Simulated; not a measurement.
Reactions of C$_{2}$H$_{5}$ClGeO (`Cl[C]1([GeH3])CO1`).

Computed with an electronic-structure code on PBE0-D4/def2-TZVP structures; ΔE is electronic, products minus reactants. CBS: MP2 limit from def2 TZ/QZ plus the TZ coupled-cluster correction, frozen cores. This one scheme is used for every species. Functionals use def2-TZVPP. For Ge outer-core shells are correlated without core-valence functions, which leaves a few kJ/mol of doubt a bond. Scalar relativity is left out up to krypton. One conformer a species, not always the lowest.

```json
{"reaction": "`Cl[C]1([GeH3])CO1` + H₂ → `ClC1CO1` + GeH₄", "CCSD(T)/CBS(def2) (kJ/mol)": "?"}
{"reaction": "`Cl[C]1([GeH3])CO1` + `OC(F)F` → `FC(F)[O][GeH3]` + `ClC1CO1`", "CCSD(T)/CBS(def2) (kJ/mol)": "-42"}
{"reaction": "`Cl[C]1([GeH3])CO1` → `ClC1CO1` + `[GeH2]`", "CCSD(T)/CBS(def2) (kJ/mol)": "155"}
{"reaction": "`Cl[C]1([GeH3])CO1` + `NB(O)Cl` → `OB(Cl)[NH][GeH3]` + `ClC1CO1`", "CCSD(T)/CBS(def2) (kJ/mol)": "-11"}
{"reaction": "`Cl[C]1([GeH3])CO1` + `C[SiH2]N` → `C[SiH2][NH][GeH3]` + `ClC1CO1`", "CCSD(T)/CBS(def2) (kJ/mol)": "-26"}
{"reaction": "`Cl[C]1([GeH3])CO1` → `O=C[CH](Cl)[GeH3]`", "CCSD(T)/CBS(def2) (kJ/mol)": "-89"}
{"reaction": "`Cl[C]1([GeH3])CO1` + H₂ → `[GeH3][CH]1CO1` + HCl", "CCSD(T)/CBS(def2) (kJ/mol)": "?"}
{"reaction": "`Cl[C]1([GeH3])CO1` + `N[SiH](O)O` → `O[SiH](O)[NH][GeH3]` + `ClC1CO1`", "CCSD(T)/CBS(def2) (kJ/mol)": "?"}
{"reaction": "`Cl[C]1([GeH3])CO1` + `C1=CN1` → `[GeH3][N]1C=C1` + `ClC1CO1`", "CCSD(T)/CBS(def2) (kJ/mol)": "-1"}
{"reaction": "`Cl[C]1([GeH3])CO1` + HCl → `ClC1(Cl)CO1` + GeH₄", "CCSD(T)/CBS(def2) (kJ/mol)": "55"}
```

Problem. Fill in the missing values. (An estimate is asked.)

Solution. Computed: `Cl[C]1([GeH3])CO1` + H₂ → `ClC1CO1` + GeH₄: -34.4 kJ/mol; `Cl[C]1([GeH3])CO1` + H₂ → `[GeH3][CH]1CO1` + HCl: -67.1 kJ/mol; `Cl[C]1([GeH3])CO1` + `N[SiH](O)O` → `O[SiH](O)[NH][GeH3]` + `ClC1CO1`: -25.4 kJ/mol.

Largest T1 diagnostic: 0.013, for `O=C[CH](Cl)[GeH3]`.

Wall times of runs on species here (2 to 13 atoms): PBE0-D4/def2-TZVPP single point (19 runs), 0.05 to 4.4 s each on 2 to 4 threads, plus one NVIDIA H100 GPU for one of the runs; PBE0-D4/def2-TZVP vibrational analysis (17 runs), 0.15 s to 3.5 min each on 2 to 4 threads. They ran on various AMD EPYC, Arm Neoverse and Intel Xeon processors (where recorded). Some hosts and some GPUs were shared with other jobs. The program was a development build.
